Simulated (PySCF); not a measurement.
1-methylspiro(2.4)hepta-4,6-diene, C₈H₁₀.
Numbering: `[CH3:1][C@H:2]1[CH2:3][C:4]12[CH:5]=[CH:6][CH:7]=[CH:8]2` (hydrogens: H9, H10, H11 on C1; H12 on C2; H13, H14 on C3; H15 on C5; H16 on C6; H17 on C7; H18 on C8)

The calculation used PBE0-D3(BJ)/def2-SVP geometry optimisation, gas phase (PySCF).

Q: What internal coordinates does the optimisation give?

A: 
```json
{"bond": "C1–C2", "length (Å)": "1.504"}
{"bond": "C2–C3", "length (Å)": "1.478"}
{"bond": "C3–C4", "length (Å)": "1.527"}
{"bond": "C4–C5", "length (Å)": "1.475"}
{"bond": "C5=C6", "length (Å)": "1.354"}
{"bond": "C6–C7", "length (Å)": "1.460"}
{"bond": "C7=C8", "length (Å)": "1.355"}
{"bond": "C2–C4", "length (Å)": "1.534"}
{"bond": "C4–C8", "length (Å)": "1.476"}
{"bond": "C1–H9, C1–H10, C1–H11", "length (Å)": "1.100"}
{"bond": "C2–H12", "length (Å)": "1.095"}
{"bond": "C3–H13", "length (Å)": "1.093"}
{"bond": "C3–H14", "length (Å)": "1.092"}
{"bond": "C5–H15", "length (Å)": "1.091"}
{"bond": "C6–H16", "length (Å)": "1.091"}
{"bond": "C7–H17", "length (Å)": "1.091"}
{"bond": "C8–H18", "length (Å)": "1.090"}
```

Bonds in one row agree within 0.01 Å and their mean is given. A selection of angles:
```json
{"angle": "C2–C1–H9", "degrees": "111.3"}
{"angle": "C2–C1–H10", "degrees": "110.4"}
{"angle": "H9–C1–H10", "degrees": "108.0"}
{"angle": "C1–C2–C3", "degrees": "122.1"}
{"angle": "C1–C2–C4", "degrees": "120.8"}
{"angle": "C1–C2–H12", "degrees": "114.3"}
{"angle": "C3–C2–C4", "degrees": "60.9"}
{"angle": "C3–C2–H12", "degrees": "115.6"}
{"angle": "C4–C2–H12", "degrees": "112.6"}
{"angle": "C2–C3–C4", "degrees": "61.4"}
{"angle": "C2–C3–H13", "degrees": "118.2"}
{"angle": "C2–C3–H14", "degrees": "119.6"}
{"angle": "C4–C3–H13", "degrees": "115.8"}
{"angle": "C4–C3–H14", "degrees": "116.7"}
{"angle": "H13–C3–H14", "degrees": "114.7"}
{"angle": "C3–C4–C5", "degrees": "121.9"}
{"angle": "C3–C4–C8", "degrees": "122.5"}
{"angle": "C5–C4–C8", "degrees": "105.3"}
{"angle": "C2–C4–C3", "degrees": "57.8"}
{"angle": "C2–C4–C5", "degrees": "120.9"}
{"angle": "C2–C4–C8", "degrees": "123.1"}
{"angle": "C4–C5–C6", "degrees": "108.4"}
{"angle": "C4–C5–H15", "degrees": "124.1"}
{"angle": "C6–C5–H15", "degrees": "127.5"}
{"angle": "C5–C6–C7", "degrees": "109.0"}
{"angle": "C5–C6–H16", "degrees": "126.1"}
{"angle": "C7–C6–H16", "degrees": "124.9"}
{"angle": "C6–C7–C8", "degrees": "109.2"}
{"angle": "C6–C7–H17", "degrees": "124.9"}
{"angle": "C8–C7–H17", "degrees": "125.9"}
{"angle": "C7–C8–H18", "degrees": "126.9"}
{"angle": "C4–C8–C7", "degrees": "108.2"}
{"angle": "C4–C8–H18", "degrees": "124.9"}
```

Torsions: C1–C2–C3–C4 110° (anticlinal); C2–C3–C4–C5 109° (anticlinal); C3–C4–C5–C6 146° (anticlinal); C4–C5–C6–C7 0° (synperiplanar); C5–C6–C7–C8 0° (synperiplanar); C6–C7–C8–C4 0° (synperiplanar); C1–C2–C4–C3 -112° (anticlinal); C3–C4–C8–C7 -146° (anticlinal).

The 3-membered ring C2–C3–C4 has internal angles of 57.8° to 61.4°. The 5-membered ring C4–C5–C6–C7–C8 has internal angles of 105.3° to 109.2°; it is planar, 0.00 Å rms from its mean plane, widest ring torsion 0°. The C–C distances run from 1.354 Å (C5=C6, drawn double) to 1.534 Å (C2–C4, drawn single), a spread of 0.180 Å. Of the pairs four or more bonds apart, C8···H11 is among the closest relative to their van der Waals radii: 2.88 Å, 99 % of the sum of Bondi's values.

Point group: C1 (no symmetry element, even within 0.4 Å). PBE0-D3(BJ)/def2-SVP frequencies: not computed here.

Timing: the PBE0-D3(BJ)/def2-SVP geometry optimisation behind this (18 atoms in its input) took 47 s (wall time) on one thread (processor not recorded).
